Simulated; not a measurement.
Molecule: TiF3 (charge 0, doublet). 
Structure (B3LYP-D3(BJ)/def2-TZVP minimum search):
SMILES: [F][Ti]([F])[F]
```xyz
4

Ti     0.0000     0.0000     0.0000
F     -1.5147    -0.9338     0.0282
F      0.0193     1.6440    -0.6812
F      1.4954    -0.7102     0.6530
```
Charge 0, spin multiplicity 2.

Property: vertical ionisation energy (to the singlet state of charge +1; each state is the SCF solution reached for its spin; for the singlet T1 is 0.032), in eV. Frozen core in correlated methods unless marked; unrestricted references for open shells; no spin-orbit coupling. Frozen are the shells of the preceding noble gas and the d and f shells that filled before the atom's block. No relativistic terms. Basis-set limits of correlation are two-point, X^-3; Hartree-Fock from the larger set. [CCSD(T)-MP2]/basis is that difference in the basis named.

RI-MP2/CBS(def2-TZVPPD,def2-QZVPPD)+[CCSD(T)-MP2]/def2-SVPD gives 9.84 eV.

Task: Another calculation gave 9.92 eV. Which level was it?
A. r2SCAN/def2-TZVPD
B. B2PLYP/def2-TZVPD
C. SVWN5/def2-TZVPD
D. wB97X-V/def2-TZVPD

Result: D, wB97X-V/def2-TZVPD. The others give 9.30 (SVWN5), 9.43 (r2SCAN), 9.57 (B2PLYP) eV.
